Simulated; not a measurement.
Gas-phase electronic energies from the program, PBE0-D4/def2-TZVP geometries. CBS: MP2 limit from def2 TZ/QZ plus the TZ coupled-cluster correction, frozen cores. One conformer a species, not always the lowest.

Consider the substitution at a C–B bond: `CB(O)[SiH3]` + `N[SiH](N)S` → `CN[SiH](N)S` + `OB[SiH3]`.

```csv
species,CCSD(T)/CBS(def2) energy (Eh)
`CB(O)[SiH3]`,-431.35573
`N[SiH](N)S`,-799.97278
`CN[SiH](N)S`,-839.21829
`OB[SiH3]`,-392.07510
```

Task: Work out ΔE.

Result: ΔE = (-839.21829) + (-392.07510) − (-431.35573) − (-799.97278) = 0.03512 Eh = +92.2 kJ/mol.

Largest T1 diagnostic among the species: 0.014.

In def2-TZVPP, CCSD(T) changes the Hartree–Fock value by +7.0 kJ/mol (the triples alone add +0.7 kJ/mol) and MP2 changes it by +10.4 kJ/mol.

Wall-clock times of runs on species here: CCSD(T)/def2-TZVPP single point (4 runs), 23 s to 4.9 min each. They ran on 2 to 4 threads of Arm Neoverse V1 or Intel Xeon Platinum 8259CL. Shared hosts; development build.
